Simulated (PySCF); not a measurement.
HGa (SMILES [GaH]), singlet, at a GFN2-xTB geometry (such geometries of metal compounds can be far from the true shape).

Input for PySCF:
```python
from pyscf import gto, scf, dft

mol = gto.M(
    atom='''
Ga   -0.000000   -0.000000   -0.059524
H     0.000000    0.000000    1.845233
''',
    basis='6-311g**',
    charge=0,
    spin=0,
    verbose=4,
)

mf = dft.RKS(mol)
mf.xc = 'b3lyp'
mf.grids.atom_grid = (99, 590)
mf.grids.prune = None
mf.kernel()
```

Q: Give the HOMO energy at the level B3LYP/6-311G** run with PySCF.

A: -5.86 eV

Q: Give the total energy at the level B3LYP/6-311G**.

A: -1925.4298 Eh

Q: Predict the Mulliken (on the basis functions themselves) charges in atom order from B3LYP/6-311G**.

A: Ga1 0.24, H2 -0.24

Q: What is the computed nuclear repulsion energy (B3LYP/6-311G**)?

A: 8.6124 Eh

Q: Predict the number of basis functions from B3LYP/6-311G**.

A: 50

Q: What is the computed HOMO-LUMO gap (B3LYP/6-311G**)?

A: 3.75 eV
